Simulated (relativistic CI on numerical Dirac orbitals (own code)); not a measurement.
**Radial parameters of Fm50+**

Calculated at this level of theory: Dirac-Coulomb-Breit CI, orbitals from a KLI potential per configuration, a model potential for QED, unscaled Slater integrals (own radial code, finite nucleus).

Slater integrals F^k, G^k are unscaled and averaged over j, outside the closed core [Ar] 3d10; ζ comes from projecting the Hamiltonian with its Breit term on Σ l·s of the shell.

- 4s²4p⁶4d¹⁰4f⁴: F^2(4f,4f) = 398610, F^4(4f,4f) = 261630, F^6(4f,4f) = 191930, ζ(4f) = 53819 cm⁻¹; <r>(4f) = 0.2673, <r^2>(4f) = 0.08108 (bohr units).
- 4s²4p⁶4d¹⁰4f³5s: F^2(4f,4f) = 401020, F^4(4f,4f) = 263300, F^6(4f,4f) = 193190, ζ(4f) = 54578, G^3(4f,5s) = 52143 cm⁻¹; <r>(4f) = 0.266, <r^2>(4f) = 0.08023, <r>(5s) = 0.4744, <r^2>(5s) = 0.2516 (bohr units).
- 4s²4p⁵4d¹⁰4f⁵: ζ(4p) = 2.282e+06, F^2(4f,4f) = 398050, F^4(4f,4f) = 261240, F^6(4f,4f) = 191640, F^2(4p,4f) = 355890, G^2(4p,4f) = 279120, G^4(4p,4f) = 205470, ζ(4f) = 53348 cm⁻¹; <r>(4p) = 0.2843, <r^2>(4p) = 0.09199, <r>(4f) = 0.2676, <r^2>(4f) = 0.08128 (bohr units).

Averages of the first 10 configurations, taken without configuration mixing, which lowers the lowest level and can move excited configurations by several eV; other configurations of the list can lie among them:

```csv
Configuration,Parity,States,Average energy above the lowest level (eV)
4s²4p⁶4d¹⁰4f⁴,even,1001,64.5
4s²4p⁶4d¹⁰4f³5s,odd,728,569.7
4s²4p⁵4d¹⁰4f⁵,even,12012,961.6
4s²4p⁶4d¹⁰4f²5s²,even,91,1092.4
4s4p⁶4d¹⁰4f⁵,odd,4004,1441.3
4s²4p⁶4d¹⁰4f²5s5p,odd,1092,1289.1
4s²4p⁶4d¹⁰4f³5d,odd,3640,981.7
4s²4p⁶4d⁹4f³5s²,odd,3640,1486.6
4s²4p⁶4d¹⁰4f²5p²,even,1365,1494.9
4s²4p⁶4d¹⁰4f³6s,odd,728,1373.3
```

The calculation behind this took 1.5 s (wall time) on one thread (processor not recorded).
